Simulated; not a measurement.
Results of a calculation; reference values are marked as such.
B3+, configuration [He] (the NIST ground configuration).

Level of theory: Dirac Kohn-Sham, exchange-only LDA, spin-unpolarised, spherical densities, finite nucleus; Fermi nuclear charge, rms radius 2.406 fm (a radial shooting solver on a logarithmic mesh with Libxc functionals).

Energy parts (eV):
part                 energy
total              -587.410
kinetic             587.780
electron-nucleus  -1264.187
Hartree             156.060
exchange            -67.063

Orbitals (lengths in bohr, moments of r in powers of bohr; <r^-3> diverges for s and p1/2; r(max) is where P^2 peaks):
| orbital | occ. | eigenvalue (eV) | <1/r> | r(max) | <r^-3> |
|---|---|---|---|---|---|
| 1s1/2 | 2 | -226.8522 | 4.646 | 0.2114 | - |
| 2s1/2 | 0 | -40.3378 | 0.9516 | 1.296 | - |
| 2p1/2 | 0 | -35.3264 | 0.8947 | 1.108 | - |
| 2p3/2 | 0 | -35.3170 | 0.8943 | 1.108 | 2.089 |

The highest occupied level is 1s1/2 at -226.85 eV. The electron density at the nucleus is 69.21 e/bohr^3. Summed over all electrons, <r^2> = 0.2930 bohr^2, which gives a Langevin (diamagnetic) susceptibility term of -0.232 x 10^-6 cm^3/mol. The density falls to 0.001 e/bohr^3 at r = 1.24 bohr. For comparison, the ionisation energy in NIST's Atomic Spectra Database is 259.37 eV (theoretical). In exact Kohn-Sham theory the highest level is minus the ionisation energy, but local and semilocal functionals leave it too shallow, through self-interaction and a potential that decays too fast; potentials with the right tail come closer.

Time and hardware: the calculation behind this needed 0.02 s (wall time) on one thread (processor not recorded).
